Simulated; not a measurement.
All-electron atom: the promethium ion Pm+ in [Xe] 4f5 6s1.

Calculated with a radial shooting solver on a logarithmic mesh with Libxc functionals: Dirac Kohn-Sham, PBE, spin-unpolarised, spherical densities, point nucleus; open shells fill j = l - 1/2 first.

Energy parts (eV):
| part | energy |
|---|---|
| total | -272847.46 |
| kinetic | 295073.21 |
| electron-nucleus | -667282.43 |
| Hartree | 105608.31 |
| exchange-correlation | -6246.55 |

Orbitals (lengths in bohr, moments of r in powers of bohr; <r^-3> diverges for s and p1/2):
| orbital | occ. | eigenvalue (eV) | <r> | <r^-3> | <r^4> |
|---|---|---|---|---|---|
| 1s1/2 | 2 | -44986.87 | 0.02318 | - | 1.417e-06 |
| 2s1/2 | 2 | -7315.519 | 0.09845 | - | 0.0002288 |
| 2p1/2 | 2 | -6927.443 | 0.08245 | - | 0.0001427 |
| 2p3/2 | 4 | -6367.187 | 0.08896 | 8410 | 0.0001825 |
| 3s1/2 | 2 | -1599.583 | 0.2601 | - | 0.009084 |
| 3p1/2 | 2 | -1433.323 | 0.2498 | - | 0.008354 |
| 3p3/2 | 4 | -1320.665 | 0.2624 | 1742 | 0.01005 |
| 3d3/2 | 4 | -1031.953 | 0.2339 | 289.4 | 0.007465 |
| 3d5/2 | 6 | -1007.540 | 0.2378 | 260.3 | 0.007906 |
| 4s1/2 | 2 | -322.6450 | 0.5929 | - | 0.2295 |
| 4p1/2 | 2 | -259.4140 | 0.6082 | - | 0.2656 |
| 4p3/2 | 4 | -234.8454 | 0.6368 | 380.8 | 0.3189 |
| 4d3/2 | 4 | -130.9242 | 0.6828 | 52.94 | 0.4793 |
| 4d5/2 | 6 | -126.5599 | 0.6930 | 47.05 | 0.5089 |
| 4f5/2 | 5 | -8.2430 | 1.047 | 5.592 | 8.142 |
| 4f7/2 | 0 | -7.7748 | 1.067 | 5.386 | 9.136 |
| 5s1/2 | 2 | -47.8008 | 1.442 | - | 8.132 |
| 5p1/2 | 2 | -30.9513 | 1.628 | - | 14.09 |
| 5p3/2 | 4 | -27.6826 | 1.720 | 49.96 | 17.69 |
| 6s1/2 | 1 | -8.3001 | 3.968 | - | 466.8 |

The highest occupied level is 4f5/2 at -8.243 eV. Summed over all electrons, <r^2> = 59.78 bohr^2, which gives a Langevin (diamagnetic) susceptibility term of -47.3 x 10^-6 cm^3/mol. The density falls to 0.001 e/bohr^3 at r = 4.57 bohr. For comparison, the ionisation energy in NIST's Atomic Spectra Database is 10.94 eV (semi-empirical). In exact Kohn-Sham theory the highest level is minus the ionisation energy, but local and semilocal functionals leave it too shallow, through self-interaction and a potential that decays too fast; potentials with the right tail come closer.

Beside tabulated values, note that spin-unpolarised runs miss the spin-polarisation part of the exchange energy of open shells.

The calculation behind this took 0.16 s of wall time on one thread (processor not recorded).
